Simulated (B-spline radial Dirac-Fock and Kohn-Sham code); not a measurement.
**Ionisation of each subshell: Es⁵⁷⁺**

System: einsteinium as Es⁵⁷⁺, configuration 1s2 2s2 2p6 3s2 3p6 3d10 4s2 4p6 4d6; nuclear rms radius 5.8505 fm (A = 252).

Level of theory: Dirac-Fock ΔSCF + Breit + QED; a radial B-spline solver. No correlation. Energies are counted from the vacuum level.

All terms are in eV, carry their sign (relaxation lowers the binding energy) and add up to the binding energy; ⟨r⟩ is the mean radius of the orbital in the initial state.

```
  subshell  −ε (Koopmans)  relaxation    Breit  self-energy  vacuum polarisation  binding energy  ⟨r⟩ (bohr)
    K (1s)       142604.0      -74.95  -624.83      -463.46               129.67        141570.4       0.012
   L1 (2s)        30132.5      -31.16   -82.49       -80.01                21.88         29960.8       0.050
L2 (2p1/2)        29215.4      -37.30  -135.10       -10.25                 3.39         29036.2       0.040
L3 (2p3/2)        23657.2      -29.97   -68.49        -7.52                -0.61         23550.6       0.051
   M1 (3s)        10103.4       -8.72   -18.26       -19.24                 5.31         10062.5       0.130
M2 (3p1/2)         9692.4       -9.95   -29.52        -3.03                 0.92          9650.8       0.122
M3 (3p3/2)         8342.7       -7.70   -14.55        -2.18                -0.19          8318.1       0.141
M4 (3d3/2)         7719.5      -10.23   -12.99         1.07                -0.22          7697.1       0.121
M5 (3d5/2)         7458.7       -9.34    -8.91         0.43                -0.20          7440.7       0.126
   N1 (4s)         4618.1       -1.45    -5.89        -6.20                 1.72          4606.3       0.265
N2 (4p1/2)         4424.6       -1.62    -9.26        -0.96                 0.31          4413.0       0.260
N3 (4p3/2)         3984.5       -1.24    -4.46        -0.72                -0.06          3978.0       0.288
 N4,5 (4d)         3653.4       -1.36    -3.04         0.19                -0.07          3649.1       0.283
```

For the deepest level, K (1s), the Breit terms make up -0.441 % of the binding energy, QED -0.236 % and orbital relaxation -0.053 %.

Going to the tabulated ground configuration of the next ion removes an electron from N4,5 (4d), computed at 3649.1 eV. NIST lists 3616 ± 6 eV as the ionisation energy of this species (theoretical), -33.12 eV from the computed value. Where a p, d or f shell is open in either ion the computed value averages over both j values and all terms, while the table refers to the lowest levels; that difference holds spin-orbit splitting (largest in heavy or highly charged ions), term energies where several electrons share open shells, and correlation, and it can reach 10 % or more.
